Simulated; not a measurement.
Program: an electronic-structure code. Geometries: PBE0-D4/def2-TZVP. ΔE: electronic, gas phase. CBS: MP2 limit from def2 TZ/QZ plus the TZ coupled-cluster correction, frozen cores. This one scheme is used for every species. Functionals use def2-TZVPP. B3LYP here is the variant with VWN-RPA as its local correlation; programs differ in this. One conformer a species, not always the lowest.

Consider the formal exchange of groups at a C–C bond: `CC(F)OCCF` + `C#CC` → `C#CCCF` + `COC(C)F`.

`CC(F)OCCF`:

Cartesian coordinates in Å:
```
C -0.209 0.692 -2.282
C -0.212 0.714 -0.783
F 0.968 1.313 -0.340
O -0.289 -0.570 -0.308
C -0.509 -0.701 1.082
C 0.798 -0.793 1.845
F 0.508 -1.117 3.158
H -1.149 0.277 -2.649
H -0.089 1.704 -2.668
H 0.615 0.072 -2.635
H -1.018 1.333 -0.364
H -1.113 0.132 1.460
H -1.071 -1.626 1.231
H 1.343 0.152 1.832
H 1.427 -1.581 1.421
```

`C#CC`:

```xyz
7

C    -0.042   -1.284    1.113
C    -0.012   -0.378    0.328
C     0.023    0.717   -0.621
H    -0.068   -2.088    1.810
H    -0.964    1.174   -0.726
H     0.722    1.492   -0.296
H     0.340    0.368   -1.607
```

`C#CCCF`:

Cartesian coordinates in Å:
```
C -2.223 0.462 0.327
C -1.025 0.502 0.280
C 0.425 0.535 0.206
C 1.026 -0.704 -0.431
F 0.808 -1.806 0.366
H -3.285 0.427 0.374
H 0.743 1.405 -0.379
H 0.847 0.657 1.209
H 2.107 -0.579 -0.544
H 0.577 -0.899 -1.408
```

`COC(C)F`:

Cartesian coordinates in Å:
```
C 1.754 0.450 0.478
O 0.739 -0.392 -0.025
C -0.515 0.155 0.021
C -1.483 -0.750 -0.681
F -0.916 0.302 1.348
H 2.702 -0.056 0.303
H 1.758 1.414 -0.047
H 1.629 0.627 1.550
H -0.512 1.177 -0.389
H -1.453 -1.739 -0.221
H -1.211 -0.839 -1.734
H -2.493 -0.348 -0.605
```

```
             level  ΔE (kcal/mol)  difference from CCSD(T)/CBS
            PBE-D4            2.3                          0.1
         r2SCAN-D4            2.4                          0.2
           PBE0-D4            2.3                          0.1
          B3LYP-D4            2.4                          0.2
           ωB97X-V            2.5                          0.3
            r2SCAN            2.4                          0.2
             B3LYP            2.2                          0.0
    MP2/def2-TZVPP            1.8                         -0.4
SCS-MP2/def2-TZVPP            1.7                         -0.5
   CCSD/def2-TZVPP            2.2                          0.0
CCSD(T)/def2-TZVPP            2.2                          0.0
     HF/def2-QZVPP            2.2                          0.0
SCS-MP2/def2-QZVPP            1.7                         -0.5
      HF/CBS(def2)            2.1                         -0.1
     MP2/CBS(def2)            1.8                         -0.4
    CCSD/CBS(def2)            2.2                          0.0
       CCSD(T)/CBS            2.2                            0
```

Largest T1 diagnostic among the species: 0.011.

CCSD(T)/CBS has its own doubt, a few kJ/mol and more with outer-core shells, so smaller differences from it don't rank the levels.

Wall times of runs on species here (7 to 15 atoms): PBE0-D4/def2-TZVPP single point (4 runs), 0.75 to 2.9 s each on 2 to 4 threads, plus one NVIDIA H100 GPU for one of the runs; B3LYP-D4/def2-TZVPP single point (4 runs), 0.95 to 4.4 s each on 2 to 4 threads, plus one NVIDIA H100 GPU for one of the runs; r2SCAN-D4/def2-TZVPP single point (4 runs), 1.4 to 5 s each on 2 to 4 threads, plus one NVIDIA H100 GPU for one of the runs; MP2/def2-QZVPP single point (3 runs), 4 to 28 s each on 2 to 4 threads, plus one NVIDIA H100 GPU for one of the runs; PBE0-D4/def2-TZVP relaxation (4 runs), 4.9 to 26 s each on 2 to 4 threads, plus one NVIDIA H100 GPU for one of the runs; PBE0-D4/def2-TZVP vibrational analysis (3 runs), 21 s to 2.6 min each on 4 threads. They ran on AMD EPYC 7R13 or Arm Neoverse V1 (where recorded). Some hosts and some GPUs were shared, and the program was a development build.
